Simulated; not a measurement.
All-electron atom: Cm XV in [Xe] 4f14 5d10 5f(5/2: 1, 7/2: 0) 6s1 6p(1/2: 2, 3/2: 0) (not the ground configuration). Method: Dirac Kohn-Sham, BLYP, spin-unpolarised, spherical densities, finite nucleus; Fermi nuclear charge, rms radius 5.8153 fm; computed with a radial shooting solver on a logarithmic mesh with Libxc functionals.

Normalised radial functions P(r) = r R(r) (large component), r in bohr:

```
   r/bohr * 5d5/2, o 6p1/2 (the largest magnitude, 1.34, reaches the edge; | marks zero, & curves that meet)
 0.001417                             *o
 0.001875                             *o
 0.002501                             *o
 0.003336                             *o
 0.004413                             *o
 0.005886                             * o
 0.007851                             *  o
  0.01039                             *  o
  0.01385                             |*  o
  0.01848                             |*   o
  0.02445                             | *  o
  0.03261                             |   &
  0.04349                             |o    *
  0.05755                           o |        *
  0.07676                       o     |          *
   0.1024                       o     |         *
   0.1355                           o |  *
   0.1807                      *      |     o
    0.239              *              |        o
   0.3188                 *           | o
   0.4252                   o         |   *
   0.5626                 o           |                    *
   0.7504                             | o                        *
    1.001                             |                  o*
    1.324                             |        *            o
    1.766                             | *         o
    2.356                             *  o
    3.117                             &
    4.157                             &
```

5d5/2: eigenvalue -353.32 eV, 2 radial nodes at r = 0.150, 0.402 bohr, <r> = 0.780 bohr, 90 % of the charge inside 1.12 bohr. 6p1/2: eigenvalue -240.54 eV, 4 radial nodes at r = 0.0486, 0.144, 0.332, 0.728 bohr, <r> = 1.24 bohr, 90 % of the charge inside 1.72 bohr.

Time and hardware: the calculation behind this took 0.24 s of wall time on one thread (processor not recorded).
